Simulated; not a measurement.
Gas-phase electronic energies from the program, PBE0-D4/def2-TZVP geometries. CBS: MP2 limit from def2 TZ/QZ plus the TZ coupled-cluster correction, frozen cores. This one scheme is used for every species. Functionals use def2-TZVPP. HSE06 is defined as in plane-wave codes. Elements past krypton have def2 core potentials. For In, Te outer-core shells are correlated without core-valence functions, which leaves a few kJ/mol of doubt a bond. Each species was taken in one conformer, which may not be the lowest.

Consider the ligand exchange at a B–C bond: `[InH2][BH]C1=CC1` + H₂Te → `[InH2][BH][TeH]` + `C1=CC1`.

```json
{"level": "PBE0-D4", "ΔE (kJ/mol)": "-14.8", "difference from CCSD(T)/CBS": "7.7"}
{"level": "r2SCAN0-D4", "ΔE (kJ/mol)": "-14.1", "difference from CCSD(T)/CBS": "8.4"}
{"level": "HSE06-D4", "ΔE (kJ/mol)": "-14.9", "difference from CCSD(T)/CBS": "7.6"}
{"level": "r2SCAN", "ΔE (kJ/mol)": "-11.3", "difference from CCSD(T)/CBS": "11.2"}
{"level": "BHLYP", "ΔE (kJ/mol)": "-27.3", "difference from CCSD(T)/CBS": "-4.8"}
{"level": "HF/def2-SVP", "ΔE (kJ/mol)": "-48.3", "difference from CCSD(T)/CBS": "-25.8"}
{"level": "CCSD(T)/def2-SVP", "ΔE (kJ/mol)": "-22.6", "difference from CCSD(T)/CBS": "-0.1"}
{"level": "MP2/def2-TZVPP", "ΔE (kJ/mol)": "-10.8", "difference from CCSD(T)/CBS": "11.7"}
{"level": "HF/def2-QZVPP", "ΔE (kJ/mol)": "-43.6", "difference from CCSD(T)/CBS": "-21.1"}
{"level": "CCSD/CBS(def2)", "ΔE (kJ/mol)": "-26.9", "difference from CCSD(T)/CBS": "-4.4"}
{"level": "CCSD(T)/CBS", "ΔE (kJ/mol)": "-22.5", "difference from CCSD(T)/CBS": "0"}
```

Largest T1 diagnostic among the species: 0.016.

The D4 term adds +4.1 kJ/mol with B3LYP and +2.3 kJ/mol with PBE0; it sums over pairs of atoms, weighted by their polarisabilities, and B3LYP, whose exchange is more repulsive, gets the larger term. Leaving LDA and LC-ωPBE aside and taking each functional with its dispersion term where it has one, the values, not all of them listed here, spread over 18.8 kJ/mol, from BHLYP-D4 to revPBE-D4. LDA lies +14.9 kJ/mol from PBE without D4.

CCSD(T)/CBS has its own doubt, a few kJ/mol and more with outer-core shells, so smaller differences from it don't rank the levels.

B3LYP here is the variant with VWN-RPA as its local correlation; programs differ in this.

Wall-clock times of runs on species here (3 to 11 atoms): HSE06-D4/def2-TZVPP single point, 0.35 s on 2 threads; PBE-D4/def2-TZVPP single point (4 runs), 0.3 to 2.7 s each on 2 to 4 threads; CCSD(T)/def2-SVP single point (4 runs), 0.25 to 8 s each on 2 to 4 threads; r2SCAN0-D4/def2-TZVPP single point (4 runs), 0.45 to 5.5 s each on 2 to 4 threads; PBE0-D4/def2-TZVP relaxation (4 runs), 1.4 s to 2.3 min each on 2 to 4 threads; PBE0-D4/def2-TZVP vibrational analysis (4 runs), 1.5 s to 3 min each on 2 to 4 threads. They ran on AMD EPYC 9R45 or Arm Neoverse V2 (where recorded). Some hosts were shared with other jobs. The program was a development build.
